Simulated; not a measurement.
Consider the formal exchange of groups at a C–C bond: `CC#CC` + `[OH][SnH2][SH]` → `[CH3][SnH]([OH])[SH]` + `C#CC`.

Isolated molecules relaxed with PBE0-D4/def2-TZVP; ΔE leaves out vibrations. CCSD(T)/CBS is the MP2 limit (def2-TZVPP, def2-QZVPP) plus CCSD(T) − MP2 in def2-TZVPP, frozen cores. This one scheme is used for every species. DFT in def2-TZVPP. Elements past krypton have def2 core potentials. For Sn outer-core shells are correlated without core-valence functions, which leaves a few kJ/mol of doubt a bond. Each species was taken in one conformer, which may not be the lowest.

```json
{"species": "`CC#CC`", "PBE-D4 energy (Eh)": "-155.82189"}
{"species": "`[OH][SnH2][SH]`", "PBE-D4 energy (Eh)": "-689.94524"}
{"species": "`[CH3][SnH]([OH])[SH]`", "PBE-D4 energy (Eh)": "-729.23249"}
{"species": "`C#CC`", "PBE-D4 energy (Eh)": "-116.53847"}
```

Question: Work out ΔE.

Answer: ΔE = (-729.23249) + (-116.53847) − (-155.82189) − (-689.94524) = -0.00383 Eh = -10.1 kJ/mol. CCSD(T)/CBS gives -24.5 kJ/mol.

Largest T1 diagnostic among the species: 0.013.

Leaving LDA and LC-ωPBE aside and taking each functional with its dispersion term where it has one, the values, not all of them listed here, spread over 11.4 kJ/mol, from ωB97M-V to B97M-V. LDA lies +7.3 kJ/mol from PBE without D4. At CCSD(T), def2-SVP lies +22.1 kJ/mol from the extrapolated value and def2-TZVPP +3.7 kJ/mol. The D4 term adds −3.4 kJ/mol with B3LYP and −2.0 kJ/mol with PBE0; it sums over pairs of atoms, weighted by their polarisabilities, and B3LYP, whose exchange is more repulsive, gets the larger term.

B3LYP here is the variant with VWN-RPA as its local correlation; programs differ in this.

Wall times of runs on species here (7 to 10 atoms): LC-wPBE/def2-TZVPP single point (3 runs), 0.75 to 4.3 s each; CCSD(T)/def2-SVP single point (4 runs), 0.45 to 9 s each; MP2/def2-QZVPP single point (3 runs), 8.5 to 29 s each; PBE0-D4/def2-TZVP vibrational analysis (4 runs), 21 s to 3.1 min each. They ran on 2 to 4 threads of various AMD EPYC, Arm Neoverse and Intel Xeon processors (where recorded). Some hosts were shared with other jobs. The program was a development build.
